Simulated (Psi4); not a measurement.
C3H12AlN, triplet, at a GFN2-xTB geometry (such geometries of metal compounds can be far from the true shape) (a higher spin typed on purpose: for a closed-shell molecule this is an excited state); BLYP/6-31G* run with Psi4 1.11.

Input for Psi4:
```
memory 2 GB

molecule mol {
0 3
  Al    0.813566    1.361639    0.786624
  H     2.217642    0.673080    0.374857
  H    -0.517168    1.226941    1.998833
  H     0.902724    0.521522    2.271996
  C     0.307018   -0.292106   -1.583129
  N    -0.222163   -0.292534   -0.230092
  C    -1.660441   -0.094873   -0.263998
  C     0.105930   -1.542597    0.429913
  H    -0.115123   -1.102721   -2.187605
  H     1.389559   -0.398474   -1.538947
  H     0.079775    0.664132   -2.055752
  H    -2.048645   -0.098386    0.753173
  H    -2.166000   -0.874479   -0.845660
  H    -1.875756    0.877798   -0.707868
  H    -0.276552   -2.409259   -0.121690
  H     1.189133   -1.616061    0.513502
  H    -0.315854   -1.540198    1.432973
}

set basis 6-31g*
set reference uks

energy('blyp')
print_variables()
```

It wrote (shortened):

```
   => Loading Basis Set <=

    Name: 6-31G*
    Role: ORBITAL
    Keyword: BASIS

         ---------------------------------------------------------
                                   SCF
               by Justin Turney, Rob Parrish, Andy Simmonett
                          and Daniel G. A. Smith
                              UKS Reference
         ---------------------------------------------------------

  ==> Geometry <==

    Molecular point group: c1
    Full point group: C1

    Geometry (in Angstrom), charge = 0, multiplicity = 3:

       Center              X                  Y                   Z               Mass
    ------------   -----------------  -----------------  -----------------  -----------------
         AL           0.787498039878     1.301244780763     0.776714802404    26.981538530000
         H            2.191574039878     0.612685780763     0.364947802404     1.007825032230
         H           -0.543235960122     1.166546780763     1.988923802404     1.007825032230
         H            0.876656039878     0.461127780763     2.262086802404     1.007825032230
         C            0.280950039878    -0.352500219237    -1.593038197596    12.000000000000
         N           -0.248230960122    -0.352928219237    -0.240001197596    14.003074004430
         C           -1.686508960122    -0.155267219237    -0.273907197596    12.000000000000
         C            0.079862039878    -1.602991219237     0.420003802404    12.000000000000
         H           -0.141190960122    -1.163115219237    -2.197514197596     1.007825032230
         H            1.363491039878    -0.458868219237    -1.548856197596     1.007825032230
         H            0.053707039878     0.603737780763    -2.065661197596     1.007825032230
         H           -2.074712960122    -0.158780219237     0.743263802404     1.007825032230
         H           -2.192067960122    -0.934873219237    -0.855569197596     1.007825032230
         H           -1.901823960122     0.817403780763    -0.717777197596     1.007825032230
         H           -0.302619960122    -2.469653219237    -0.131599197596     1.007825032230
         H            1.163065039878    -1.676455219237     0.503592802404     1.007825032230
         H           -0.341921960122    -1.600592219237     1.423063802404     1.007825032230

  Running in c1 symmetry.

  Rotational constants: A =      0.15508  B =      0.08785  C =      0.08663 [cm^-1]
  Rotational constants: A =   4649.04428  B =   2633.53739  C =   2597.14288 [MHz]
  Nuclear repulsion =  250.489048328311270

  Charge       = 0
  Multiplicity = 3
  Electrons    = 50
  Nalpha       = 26
  Nbeta        = 24

  ==> Algorithm <==

  SCF Algorithm Type is DF.
  DIIS enabled.
  MOM disabled.
  Fractional occupation disabled.
  Guess Type is SAD.
  Energy threshold   = 1.00e-06
  Density threshold  = 1.00e-06
  Integral threshold = 1.00e-12

  ==> Primary Basis <==

  Basis Set: 6-31G*
    Blend: 6-31G*
    Number of shells: 56
    Number of basis functions: 103
    Number of Cartesian functions: 103
    Spherical Harmonics?: false
    Max angular momentum: 2

  ==> DFT Potential <==

   => LibXC <=

    Version 7.1.2
    S. Lehtola, C. Steigemann, M. J. T. Oliveira, and M. A. L. Marques,  SoftwareX 7, 1–5 (2018) (10.1016/j.softx.2017.11.002)

   => Composite Functional: BLYP <=

    BLYP GGA Exchange-Correlation Functional

    P.J. Stephens et. al., J. Phys. Chem., 98, 11623-11627, 1994
    B. Miehlich et. al., Chem. Phys. Lett., 157(3), 200-206 1989

    Deriv               =              1
    GGA                 =           TRUE
    Meta                =          FALSE

    Exchange Hybrid     =          FALSE
    MP2 Hybrid          =          FALSE

   => Exchange Functionals <=

    1.0000     XC_GGA_X_B88

   => Correlation Functionals <=

    1.0000     XC_GGA_C_LYP

   => LibXC Density Thresholds  <==

    XC_GGA_C_LYP:  1.00E-14
    XC_GGA_X_B88:  1.00E-15

   => Molecular Quadrature <=

[...]

  ==> Pre-Iterations <==

  SCF Guess: Superposition of Atomic Densities via on-the-fly atomic UHF (no occupation information).

   -------------------------
    Irrep   Nso     Nmo
   -------------------------
     A        103     103
   -------------------------
    Total     103     103
   -------------------------

  ==> Iterations <==

                           Total Energy        Delta E     RMS |[F,P]|

   @DF-UKS iter SAD:  -417.85489245272606   -4.17855e+02   0.00000e+00
   @DF-UKS iter   1:  -417.92341979167588   -6.85273e-02   9.24159e-03 ADIIS/DIIS
   @DF-UKS iter   2:  -416.66744355725268    1.25598e+00   1.64780e-02 ADIIS/DIIS
   @DF-UKS iter   3:  -418.33834821259450   -1.67090e+00   4.06598e-03 ADIIS/DIIS
   @DF-UKS iter   4:  -418.41565264320167   -7.73044e-02   1.10581e-03 ADIIS/DIIS
   @DF-UKS iter   5:  -418.42084901671905   -5.19637e-03   3.68366e-04 ADIIS/DIIS
   @DF-UKS iter   6:  -418.42172728645642   -8.78270e-04   6.68713e-05 DIIS
   @DF-UKS iter   7:  -418.42175727398069   -2.99875e-05   1.62252e-05 DIIS
   @DF-UKS iter   8:  -418.42175856480418   -1.29082e-06   1.04362e-05 DIIS
   @DF-UKS iter   9:  -418.42175915685760   -5.92053e-07   2.15612e-06 DIIS
   @DF-UKS iter  10:  -418.42175919199252   -3.51349e-08   4.66769e-07 DIIS
  Energy and wave function converged.

  ==> Post-Iterations <==

   Electrons on quadrature grid:
      Nalpha   =   25.9998350146 ; deviation = -1.650e-04
      Nbeta    =   23.9998723126 ; deviation = -1.277e-04
      Ntotal   =   49.9997073272 ; deviation = -2.927e-04

   @Spin Contamination Metric:   4.435203655E-03
   @S^2 Expected:                2.000000000E+00
   @S^2 Observed:                2.004435204E+00
   @S   Expected:                1.000000000E+00
   @S   Observed:                1.000000000E+00

    Orbital Energies [Eh]
    ---------------------

    Alpha Occupied:

[...]
    Alpha Virtual:

[...]
    Beta Occupied:

[...]
    Beta Virtual:

[...]
     103A      4.292588

    Final Occupation by Irrep:
              A
    DOCC [    24 ]
    SOCC [     2 ]
    NA   [    26 ]
    NB   [    24 ]

  @DF-UKS Final Energy:  -418.42175919199252

   => Energetics <=

    Nuclear Repulsion Energy =            250.4890483283112701
    One-Electron Energy =               -1069.2470654535743506
    Two-Electron Energy =                 446.4906078406314691
    DFT Exchange-Correlation Energy =     -46.1543499073608743
    Empirical Dispersion Energy =           0.0000000000000000
    VV10 Nonlocal Energy =                  0.0000000000000000
    Total Energy =                       -418.4217591919925212

  UHF NO Occupations:
  HONO-2 :   24  A 1.9983691
  HONO-1 :   25  A 1.0000000
  HONO-0 :   26  A 1.0000000
  LUNO+0 :   27  A 0.0016309
  LUNO+1 :   28  A 0.0005051
  LUNO+2 :   29  A 0.0000719
  LUNO+3 :   30  A 0.0000035

Computation Completed

Properties will be evaluated at   0.000000,   0.000000,   0.000000 [a0]

Properties computed using the SCF density matrix

 Multipole Moments:

 ------------------------------------------------------------------------------------
     Multipole            Electronic (a.u.)      Nuclear  (a.u.)        Total (a.u.)
 ------------------------------------------------------------------------------------

 L = 1.  Multiply by 2.5417464519 to convert [e a0] to [Debye]
 Dipole X            :          1.4740048           -2.4630766           -0.9890718
 Dipole Y            :          4.4801950           -5.7064116           -1.2262166
 Dipole Z            :         -0.0663271           -0.9362910           -1.0026181
 Magnitude           :                                                    1.8673814

 ------------------------------------------------------------------------------------

  Variable Map:
  ----------------------------------------------------------------------------
[...]
  Array Variable Map:
  ----------------------------------------------------------------------------
[...]
[...]
```
